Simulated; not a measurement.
One start relaxed at several levels (unnamed code in def2-TZVP; correlated levels with the program's default frozen cores; the program runs unrestricted): iminoborane, multiplicity 3.

```xyz
4

B      0.5847     0.0416    -0.0076
N     -0.6509    -0.0428     0.0032
H      1.7265     0.0210     0.0517
H     -1.6603    -0.0198    -0.0474
```
Charge 0, spin multiplicity 3.

CCSD(T) started from a stationary point reached with PBE0/def2-TZVP. The start has about Cs symmetry, which a relaxation tends to keep; saddle points are then followed down their imaginary modes, and whether a run stops on one can hang on numerical noise. Bonds are judged by distance (1.2 times the sum of covalent radii, 1.32 for bridging hydrogen, 1.5 where pieces are held stiffly; atoms across a flat four-ring of two O, N, S or halogen bridges, and doubly bridged s-block atoms, are not joined).

The multiplicity alone is fixed; the levels may sit in different spatial states.

```
level               first stationary point  lowering from it (kcal/mol)  final structure  point group  B–N bonds (Å)  B–H bonds (Å)  N–H bonds (Å)  lowest mode (cm⁻¹)  rough cost (core-s, shared machine)
------------  ----------------------------  ---------------------------  ---------------  -----------  -------------  -------------  -------------  ------------------  -----------------------------------
PBE                                minimum                          0.0       same bonds           Cs          1.376          1.233          1.023                 282                                   10
r2SCAN                             minimum                          0.0       same bonds           Cs          1.377          1.220          1.014                 222                                   20
B3LYP (VWN5)  first-order saddle, 98i cm⁻¹                          0.0       same bonds           Cs          1.380          1.213          1.014                 140                                   30
PBE0                               minimum                          0.0       same bonds           Cs          1.376          1.215          1.012                  61                                   20
CCSD(T)                            minimum                          0.0       same bonds           Cs          1.387          1.214          1.014                 169       200 (from a pre-relaxed start)
```

PBE: At this level the state lies 93.1 kcal/mol above the end found at multiplicity 1.
PBE, B3LYP (VWN5), PBE0: At the end point <S²> = 2.00.
r2SCAN: At this level the state lies 87.8 kcal/mol above the end found at multiplicity 1.
r2SCAN: At the end point <S²> = 2.01.
B3LYP (VWN5): At this level the state lies 94.2 kcal/mol above the end found at multiplicity 1.
PBE0: At this level the state lies 91.1 kcal/mol above the end found at multiplicity 1.
CCSD(T): At this level the state lies 96.9 kcal/mol above the end found at multiplicity 1.
CCSD(T): At the end point <S²> of the reference = 2.01.
